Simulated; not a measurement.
Reactions of H₄Se₃Si, SMILES `[SeH][SiH]([SeH])[SeH]`.

Computed with an electronic-structure code on PBE0-D4/def2-TZVP structures; ΔE is electronic, products minus reactants. CBS: MP2 limit from def2 TZ/QZ plus the TZ coupled-cluster correction, frozen cores. This one scheme is used for every species, atoms too. Functionals use def2-TZVPP. No spin–orbit coupling; open shells (•) take unrestricted orbitals. Spin–orbit coupling would lower the free atoms: a little for Si; clearly for Se. For Ge, Se outer-core shells are correlated without core-valence functions, so the limit isn't a true one: a few kJ/mol of doubt a bond, and 10 to 20 or more in all where bonds break to atoms. Scalar relativity is left out up to krypton. One conformer a species, not always the lowest.

```tsv
reaction	ωB97X-V (kJ/mol)
`[SeH][SiH]([SeH])[SeH]` + H₂ → H₂Se + `[SeH][SiH2][SeH]`	41
`[SeH][SiH]([SeH])[SeH]` + `[Cl][AlH][Cl]` → `[Cl][Al]([Cl])[SeH]` + `[SeH][SiH2][SeH]`	-52
`[SeH][SiH]([SeH])[SeH]` + `NBO` → `NB(O)[SeH]` + `[SeH][SiH2][SeH]`	24
`[SeH][SiH]([SeH])[SeH]` + `[CH3][GeH2][F]` → `[CH3][GeH]([F])[SeH]` + `[SeH][SiH2][SeH]`	-4
`[SeH][SiH]([SeH])[SeH]` → 4 H• + 3 Se• + Si•	2196
`[SeH][SiH]([SeH])[SeH]` + `[NH2][AlH2]` → `[NH2][AlH][SeH]` + `[SeH][SiH2][SeH]`	-57
`[SeH][SiH]([SeH])[SeH]` + PH₃ → `P[SeH]` + `[SeH][SiH2][SeH]`	49
`[SeH][SiH]([SeH])[SeH]` + `[CH3][Zn][F]` → `[F][Zn][CH2][SeH]` + `[SeH][SiH2][SeH]`	118
`[SeH][SiH]([SeH])[SeH]` + `[OH][GeH3]` → `[OH][GeH2][SeH]` + `[SeH][SiH2][SeH]`	-5
`[SeH][SiH]([SeH])[SeH]` + `F[SiH]1CO1` → `F[Si]1([SeH])CO1` + `[SeH][SiH2][SeH]`	-1
```

Give the CCSD(T)/CBS values in the same order. (An estimate is asked.)

Computed: 49, -52, 28, -1, 2206, -57, 52, 122, -2, 2 kJ/mol.

Largest T1 diagnostic: 0.016, for `[CH3][Zn][F]`.

Wall times of runs on species here (2 to 9 atoms): PBE0-D4/def2-TZVPP single point (20 runs), 0.05 to 8 s each; PBE0-D4/def2-TZVP vibrational analysis (18 runs), 0.15 s to 3 min each. They ran on 2 to 4 threads of various AMD EPYC, Arm Neoverse and Intel Xeon processors (where recorded). Some hosts were shared, and the program was a development build.
